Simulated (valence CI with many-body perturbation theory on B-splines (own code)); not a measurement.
Es²⁷⁺: calculated level list

Level of theory: configuration interaction combined with many-body perturbation theory (CI+MBPT): four valence electrons over a frozen Dirac-Fock core [Xe] 4f14, a basis of 7 s, 7 p, 8 d, 6 f, 4 g, 1 h functions for each j, with the one-electron correlation potential Σ1, the two-electron term Σ2, the three-electron term Σ3, Breit, model QED; selected CI, second order for the rest, scaled by the run's own slope (own B-spline code, finite nucleus).

The last digits are not significant, and no measured levels were compared; by estimate large intervals hold to a few tenths of a per cent, small ones and those within an open d or f shell to about a per cent. Excitations out of the core, of the other parity, are not computed and may begin above about 95.7 eV (a cautious bound); beyond it only levels of the ground parity were kept, without lifetimes.

Levels 1 to 36 of 36, with energies above the lowest level, (5d3/2^4) J=0. "Leading %" is the weight of the configuration and term that name the level; weights of strongly mixed levels are sums over their largest components and can fall short. In the jj column 3d3/2^4 stands for four electrons in 3d with j = 3/2. Lifetimes count E1, E2, E3, M1 and M2 decay at the calculated energies, and are blank where another channel may lead or the interval is too uncertain; long ones can be off by a factor of two.

| No. | Configuration | Term | J | E (eV) | Leading % | Lifetime | g | Leading jj |
| --- | --- | --- | --- | --- | --- | --- | --- | --- |
| 1 | 5d4 | 3P | 0 | 0.00 | 60 |  |  | 5d3/2^4 (98 %) |
| 2 | 5d4 | 5D | 1 | 15.18 | 58 | 21.9 μs | 1.498 | 5d3/2^3 5d5/2 (99 %) |
| 3 | 5d4 | 3F | 4 | 18.53 | 28 |  | 1.068 | 5d3/2^3 5d5/2 (99 %) |
| 4 | 5d4 | 5D | 2 | 18.95 | 34 | 1.85 ms | 1.209 | 5d3/2^3 5d5/2 (94 %) |
| 5 | 5d4 | 3F | 3 | 19.80 | 30 | 80.9 ms | 1.122 | 5d3/2^3 5d5/2 (96 %) |
| 6 | 5d4 | 5D | 0 | 32.73 | 66 | 8.68 μs |  | 5d3/2^2 5d5/2^2 (98 %) |
| 7 | 5d4 | 5D | 2 | 32.82 | 53 | 12.4 μs | 1.291 | 5d3/2^2 5d5/2^2 (96 %) |
| 8 | 5d4 | 3H | 4 | 33.65 | 40 | 21.5 μs | 1.149 | 5d3/2^2 5d5/2^2 (98 %) |
| 9 | 5d4 | 5D | 3 | 33.90 | 49 | 21.6 μs | 1.184 | 5d3/2^2 5d5/2^2 (95 %) |
| 10 | 5d4 | 3H | 5 | 35.18 | 66 | 42.1 μs | 1.087 | 5d3/2^2 5d5/2^2 (100 %) |
| 11 | 5d4 | 3D | 1 | 36.08 | 42 | 21.4 μs | 1.074 | 5d3/2^2 5d5/2^2 (97 %) |
| 12 | 5d4 | 1I | 6 | 36.17 | 53 | 38.9 ms | 1.075 | 5d3/2^2 5d5/2^2 (99 %) |
| 13 | 5d4 | 3F | 3 | 37.00 | 45 | 31.5 μs | 1.069 | 5d3/2^2 5d5/2^2 (98 %) |
| 14 | 5d4 | 3G | 4 | 37.33 | 54 | 98.2 μs | 1.036 | 5d3/2^2 5d5/2^2 (98 %) |
| 15 | 5d4 | 3F | 2 | 37.56 | 33 | 67.5 μs | 1.079 | 5d3/2^2 5d5/2^2 (98 %) |
| 16 | 5d4 | 3F | 2 | 40.73 | 51 | 16.4 μs | 0.982 | 5d3/2^2 5d5/2^2 (97 %) |
| 17 | 5d4 | 3F | 4 | 41.85 | 65 | 59.1 μs | 1.188 | 5d3/2^2 5d5/2^2 (97 %) |
| 18 | 5d4 | 1D | 2 | 44.83 | 44 | 215 μs | 1.116 | 5d3/2^2 5d5/2^2 (95 %) |
| 19 | 5d4 | 3P | 0 | 48.73 | 54 | 40.8 μs |  | 5d3/2^2 5d5/2^2 (87 %) |
| 20 | 5d4 | 5D | 4 | 51.31 | 39 | 9.77 μs | 1.172 | 5d3/2 5d5/2^3 (96 %) |
| 21 | 5d4 | 3F | 3 | 51.52 | 42 | 8.71 μs | 1.209 | 5d3/2 5d5/2^3 (97 %) |
| 22 | 5d4 | 3D | 1 | 52.76 | 49 | 6.96 μs | 1.009 | 5d3/2 5d5/2^3 (98 %) |
| 23 | 5d4 | 3G | 5 | 53.29 | 66 | 17.6 μs | 1.142 | 5d3/2 5d5/2^3 (100 %) |
| 24 | 5d4 | 3H | 6 | 53.63 | 53 | 20.7 μs | 1.087 | 5d3/2 5d5/2^3 (99 %) |
| 25 | 5d4 | 3F | 2 | 55.10 | 46 | 10.9 μs | 1.065 | 5d3/2 5d5/2^3 (96 %) |
| 26 | 5d4 | 3D | 3 | 55.67 | 36 | 14.5 μs | 1.091 | 5d3/2 5d5/2^3 (98 %) |
| 27 | 5d4 | 1S | 0 | 57.51 | 74 | 18.7 μs |  | 5d3/2 5d5/2^3 (84 %) |
| 28 | 5d4 | 3P | 1 | 59.02 | 88 | 12.1 μs | 1.411 | 5d3/2 5d5/2^3 (98 %) |
| 29 | 5d4 | 3F | 3 | 59.16 | 64 | 17.2 μs | 1.061 | 5d3/2 5d5/2^3 (99 %) |
| 30 | 5d4 | 1G | 4 | 59.57 | 64 | 14.8 μs | 1.053 | 5d3/2 5d5/2^3 (98 %) |
| 31 | 5d4 | 1D | 2 | 60.27 | 59 | 16.5 μs | 1.123 | 5d3/2 5d5/2^3 (92 %) |
| 32 | 5d4 | 3F | 4 | 71.45 | 46 | 6.71 μs | 1.169 | 5d5/2^4 (98 %) |
| 33 | 5d4 | 1D | 2 | 73.75 | 33 | 6.54 μs | 1.118 | 5d5/2^4 (95 %) |
| 34 | 5d4 | 3P | 0 | 79.93 | 53 | 5.25 μs |  | 5d5/2^4 (93 %) |
| 35 | 5d3 6s | 5F | 1 | 183.36 | 48 |  | 0.372 | 5d3/2^3 6s (97 %) |
| 36 | 5d3 6s | 3D | 2 | 184.17 | 25 |  | 1.076 | 5d3/2^3 6s (98 %) |

The ionisation energy to 5d3 4F_3/2 of the next ion comes out as 791.77 eV (NIST: 790 ± 4 eV (theoretical)). All 36 levels together are meant to be complete up to 95.72 eV.

Cost: the calculation behind this needed 3.2 min on one thread of Intel Xeon at 2.3 GHz. The host was shared with other jobs, which can slow a run.
